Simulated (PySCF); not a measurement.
**Electron correlation in Ru (ruthenium, neutral)**

[Kr] 4d6 5s1 6s1, high-spin 7D determinant (an excited configuration). Computed with PySCF 2.14 in aug-cc-pVTZ-PP with ECP28MDF (6s6p5d3f2g, 88 functions), with a scalar-relativistic core potential. Frozen: 4s2 4p6; 8 electrons correlated.

```
  level  correlation energy (mhartree)
   CCSD                        -145.57
    (T)                          -4.41
CCSD(T)                        -149.98
```

Diagnostics: T1 = 0.011, D1 = 0.0434, largest double amplitude 0.044.

The outer electron is Rydberg-like, and this basis confines it to a smaller radius and binds it less than a complete one would.

Cost of the coupled-cluster step: about 29 core-seconds, for 8 correlated electrons.
